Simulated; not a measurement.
Ag2+, 45 electrons, occupied as [Kr] 4d8 5d1 (not the ground configuration). All-electron calculation, Dirac Kohn-Sham, PBE, spin-unpolarised, spherical densities, finite nucleus; open shells fill j = l - 1/2 first; Fermi nuclear charge, rms radius 4.5454 fm. Program: a radial shooting solver on a logarithmic mesh with Libxc functionals.

Unscreened Slater integrals over Kohn-Sham orbitals (eV). Large and small components are both included. Empty in this configuration: 5d5/2.

integral,value
"F0(5d3/2,5d3/2)",5.6781
"F2(5d3/2,5d3/2)",3.0851
"F0(5d3/2,4d5/2)",7.3065
"F2(5d3/2,4d5/2)",1.3509
"G2(5d3/2,4d5/2)",0.40986
"G4(5d3/2,4d5/2)",0.32451
"F0(5d3/2,4d3/2)",7.3130
"F2(5d3/2,4d3/2)",1.3368
"G0(5d3/2,4d3/2)",0.35740
"G2(5d3/2,4d3/2)",0.40949
"F0(5d3/2,4p3/2)",7.4344
"F2(5d3/2,4p3/2)",1.0896
"G1(5d3/2,4p3/2)",0.54113
"G3(5d3/2,4p3/2)",0.38385
"F0(5d3/2,5d5/2)",5.6622
"F2(5d3/2,5d5/2)",3.0768
"G2(5d3/2,5d5/2)",3.0764
"G4(5d3/2,5d5/2)",2.0760
"F0(4d5/2,4d5/2)",19.558
"F2(4d5/2,4d5/2)",9.8045
"F4(4d5/2,4d5/2)",6.4311
"F0(4d5/2,4d3/2)",19.664
"F2(4d5/2,4d3/2)",9.8569
"G2(4d5/2,4d3/2)",9.8515
"G4(4d5/2,4d3/2)",6.4629
"F0(4d5/2,4p3/2)",21.654
"F2(4d5/2,4p3/2)",10.778
"G1(4d5/2,4p3/2)",13.611
"G3(4d5/2,4p3/2)",8.3427
"F0(4d5/2,5d5/2)",7.2710
"F2(4d5/2,5d5/2)",1.3386
"F4(4d5/2,5d5/2)",0.55877
"G0(4d5/2,5d5/2)",0.35987
"G2(4d5/2,5d5/2)",0.41256
"G4(4d5/2,5d5/2)",0.32565
"F0(4d3/2,4d3/2)",19.772
"F2(4d3/2,4d3/2)",9.9118
"F0(4d3/2,4p3/2)",21.799
"F2(4d3/2,4p3/2)",10.882
"G1(4d3/2,4p3/2)",13.770
"G3(4d3/2,4p3/2)",8.4441
"F0(4d3/2,5d5/2)",7.2775
"F2(4d3/2,5d5/2)",1.3249
"G2(4d3/2,5d5/2)",0.41208
"G4(4d3/2,5d5/2)",0.32436
"F0(4p3/2,4p3/2)",24.565
"F2(4p3/2,4p3/2)",12.893
"F0(4p3/2,5d5/2)",7.3991
"F2(4p3/2,5d5/2)",1.0838
"G1(4p3/2,5d5/2)",0.55462
"G3(4p3/2,5d5/2)",0.39078
"F0(5d5/2,5d5/2)",5.6464
"F2(5d5/2,5d5/2)",3.0688
"F4(5d5/2,5d5/2)",2.0714

Time and hardware: the run behind this needed 0.11 s (wall time) on one thread (processor not recorded).
